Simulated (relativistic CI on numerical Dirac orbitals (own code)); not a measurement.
Radial Dirac CI calculation of Bk75+: levels, rates and radial parameters.

Command:

```sh
python run_levels.py task.json out
```

Input:

```
atom Bk  Z=97  charge=75  electrons=22
nucleus A=247  rms_radius_fm=5.8153
hamiltonian dirac-coulomb  breit=on  qed=on  c_scale=1
orbitals kli  potential=per-configuration
slater_scale 1
correlation none
mixing on
configurations
  [Ar] 3d4
  [Ne] 3s2 3p5 3d5
  [Ne] 3s2 3p4 3d6
  [Ne] 3s 3p6 3d5
  [Ne] 3p6 3d6
  [Ne] 3s 3p5 3d6
  [Ar] 3d3 4s
  [Ar] 3d3 4p
  [Ne] 3s2 3p4 3d5 4s
  [Ar] 3d3 4d
  [Ne] 3s2 3p4 3d5 4p
  [Ne] 3s2 3p5 3d4 4s
  [Ar] 3d3 4f
  [Ne] 3s2 3p4 3d5 4d
  [Ne] 3s2 3p5 3d4 4p
  [Ne] 3s 3p5 3d5 4s
  [Ar] 3d2 4s2
  [Ne] 3s2 3p5 3d4 4d
  [Ar] 3d2 4s 4p
  [Ne] 3s 3p6 3d4 4s
  [Ar] 3d3 5s
  [Ar] 3d2 4s 4d
  [Ne] 3p6 3d5 4s
  [Ar] 3d2 4p2
  [Ne] 3s2 3p5 3d3 4s2
  [Ar] 3d3 5p
  [Ne] 3s 3p6 3d4 4p
  [Ar] 3d2 4p 4d
  [Ne] 3p6 3d5 4p
end
```

Hardware: one thread of Intel Xeon Platinum 8259CL, on a shared host. Rates were computed among at most 60 levels.

Q: How large is the problem, and how long does it take?

A: 15908 determinants at the lowest M give 15908 levels; 199 SCF iterations in all; about 77 s of CPU and 1.1 GiB at the peak.
